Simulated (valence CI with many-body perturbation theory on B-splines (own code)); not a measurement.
Level structure of Cm XIV

Computed by valence CI with perturbative core correlation (CI+MBPT): five valence electrons over a frozen Dirac-Fock core [Xe] 4f14 5d10, radial functions for each j: 7 s, 7 p, 7 d, 7 f, 4 g, 2 h, with the one-electron correlation potential Σ1 (screened to all orders), the two-electron term Σ2, the three-electron term Σ3, Breit, model QED; selected single and double excitations, second order for the rest, scaled by the run's own slope (own B-spline code, finite nucleus).

No measured spectrum was set against this ion. As an estimate, terms of the open shell hold to a few per cent of their energy, and close levels can change places; configurations with another count of f electrons can be misplaced by thousands of cm⁻¹. Among the levels kept, up to 1600 cm⁻¹ of a level comes from second order outside the variational space, and about a tenth of that is noise between levels of different J, which matters for small intervals.

Levels 91 to 135 of 217, with energies above the lowest level, (5f5/2 6s^2 6p1/2^2) J=5/2. "Leading %" is the weight of the configuration and term that name the level; weights of strongly mixed levels are sums over their largest components and can fall short. In the jj column 3d3/2^4 stands for four electrons in 3d with j = 3/2. Lifetimes count E1, E2, E3, M1 and M2 decay at the calculated energies, and are blank where another channel may lead or the interval is too uncertain; long ones can be off by a factor of two.

```
No.  Configuration  Term     J  E (cm⁻¹)  Leading %                     Leading jj  Lifetime      g
 91     5f2 6s2 6p   4F°   5/2    251350         40      5f5/2^2 6s^2 6p3/2 (67 %)   21.5 μs  1.014
 92     5f2 6s2 6p   2H°  11/2    251950         49  5f5/2 5f7/2 6s^2 6p3/2 (78 %)   22.7 μs  1.103
 93     5f2 6s2 6p   4I°  13/2    252100         62  5f5/2 5f7/2 6s^2 6p3/2 (86 %)   22.3 μs  1.138
 94     5f2 6s2 6p   4G°   7/2    253670         37      5f5/2^2 6s^2 6p3/2 (51 %)   21.9 μs  1.053
 95     5f2 6s2 6p   4F°   7/2    257360         39  5f5/2 5f7/2 6s^2 6p3/2 (89 %)   21.7 μs  1.104
 96     5f2 6s2 6p   4D°   3/2    259000         60  5f5/2 5f7/2 6s^2 6p3/2 (90 %)   21.7 μs  1.050
 97        6s2 6p3   2D°   5/2    259450         62      6s^2 6p1/2 6p3/2^2 (62 %)   31.0 μs  1.178
 98     5f2 6s2 6p   2I°  11/2    259590         44  5f5/2 5f7/2 6s^2 6p3/2 (60 %)   21.6 μs  1.076
 99     5f2 6s2 6p   4G°   9/2    260210         47  5f5/2 5f7/2 6s^2 6p3/2 (95 %)   21.4 μs  1.150
100     5f2 6s2 6p   4I°  15/2    261750         94      5f7/2^2 6s^2 6p3/2 (67 %)   22.6 μs  1.193
101     5f2 6s2 6p   2G°   7/2    261890         27  5f5/2 5f7/2 6s^2 6p3/2 (57 %)   28.7 μs  1.052
102        5f3 6s2   2F°   7/2    262600         57            5f7/2^3 6s^2 (32 %)   59.5 μs  1.123
103     5f2 6s2 6p   2F°   5/2    263100         39  5f5/2 5f7/2 6s^2 6p3/2 (85 %)   22.1 μs  1.070
104        5f3 6s2   2F°   5/2    263780         67      5f5/2 5f7/2^2 6s^2 (54 %)   67.9 μs  0.885
105     5f2 6s2 6p   2G°   9/2    265320         63  5f5/2 5f7/2 6s^2 6p3/2 (79 %)   21.2 μs  1.097
106     5f2 6s2 6p   2S°   1/2    266460         33  5f5/2 5f7/2 6s^2 6p3/2 (84 %)   21.9 μs  1.501
107     5f2 6s2 6p   4G°  11/2    266840         56  5f5/2 5f7/2 6s^2 6p3/2 (51 %)   21.3 μs  1.183
108     5f2 6s2 6p   2F°   5/2    269540         38  5f5/2 5f7/2 6s^2 6p3/2 (48 %)   25.8 μs  0.948
109     5f2 6s2 6p   2G°   9/2    269890         44      5f7/2^2 6s^2 6p3/2 (89 %)   22.0 μs  1.177
110     5f2 6s2 6p   2I°  13/2    270760         58      5f7/2^2 6s^2 6p3/2 (55 %)   21.6 μs  1.131
111     5f2 6s2 6p   2G°   7/2    271530         36  5f5/2 5f7/2 6s^2 6p3/2 (66 %)   19.7 μs  1.048
112     5f2 6s2 6p   4S°   3/2    272380         36  5f5/2 5f7/2 6s^2 6p3/2 (44 %)   20.6 μs  1.636
113     5f2 6s 6p2    4H   7/2    272700         38      5f5/2^2 6s 6p1/2^2 (89 %)    374 ps  0.648
114     5f2 6s2 6p   2I°  13/2    274140         62  5f5/2 5f7/2 6s^2 6p3/2 (67 %)   23.2 μs  1.036
115     5f2 6s2 6p   2F°   5/2    274420         47      5f7/2^2 6s^2 6p3/2 (74 %)   21.4 μs  1.030
116     5f2 6s2 6p   2H°  11/2    275770         65      5f7/2^2 6s^2 6p3/2 (73 %)   21.7 μs  1.102
117     5f2 6s2 6p   4D°   7/2    276060         45  5f5/2 5f7/2 6s^2 6p3/2 (79 %)   20.7 μs  1.182
118        6s2 6p3   2P°   1/2    277220         43      6s^2 6p1/2 6p3/2^2 (43 %)   18.7 μs  1.156
119     5f2 6s 6p2    4H   9/2    278920         27      5f5/2^2 6s 6p1/2^2 (73 %)    365 ps  0.993
120     5f2 6s 6p2    4F   3/2    280000         41      5f5/2^2 6s 6p1/2^2 (81 %)    379 ps  0.405
121     5f2 6s2 6p   2D°   3/2    280040         37  5f5/2 5f7/2 6s^2 6p3/2 (44 %)   20.3 μs  1.134
122     5f2 6s2 6p   4P°   5/2    282210         56  5f5/2 5f7/2 6s^2 6p3/2 (86 %)   20.8 μs  1.452
123     5f2 6s2 6p   2H°  11/2    284610         45      5f7/2^2 6s^2 6p3/2 (50 %)   21.3 μs  1.030
124     5f2 6s 6p2    4F   5/2    284810         29      5f5/2^2 6s 6p1/2^2 (69 %)    365 ps  1.075
125     5f2 6s2 6p   2F°   7/2    285440         55      5f7/2^2 6s^2 6p3/2 (73 %)   20.5 μs  1.113
126     5f2 6s2 6p   2G°   9/2    285490         53  5f5/2 5f7/2 6s^2 6p3/2 (46 %)   18.3 μs  1.108
127     5f2 6s2 6p   2P°   1/2    285930         40      5f7/2^2 6s^2 6p3/2 (49 %)   17.7 μs  0.776
128     5f2 6s2 6p   2K°  15/2    287600         93  5f5/2 5f7/2 6s^2 6p3/2 (66 %)   21.1 μs  1.072
129     5f2 6s2 6p   2D°   5/2    290000         52  5f5/2 5f7/2 6s^2 6p3/2 (58 %)   19.7 μs  1.155
130     5f2 6s2 6p   2F°   7/2    290810         45      5f7/2^2 6s^2 6p3/2 (91 %)   20.7 μs  1.239
131     5f2 6s2 6p   2D°   3/2    291420         49  5f5/2 5f7/2 6s^2 6p3/2 (49 %)   19.0 μs  1.036
132     5f2 6s 6p2    4H  11/2    292270         26  5f5/2 5f7/2 6s 6p1/2^2 (86 %)    369 ps  1.145
133     5f2 6s 6p2    4F   7/2    295330         25  5f5/2 5f7/2 6s 6p1/2^2 (90 %)    368 ps  1.228
134     5f2 6s 6p2    4F   9/2    296530         24  5f5/2 5f7/2 6s 6p1/2^2 (81 %)    347 ps  1.200
135     5f2 6s2 6p   2H°   9/2    297370         77      5f7/2^2 6s^2 6p3/2 (47 %)   17.9 μs  0.953
```

Where two levels of one J and parity lie close, their mixing, g and order are uncertain.

The run behind this needed 20 min of wall time on one thread of Intel Xeon at 2.3 GHz. The host was shared, so the time is rough.
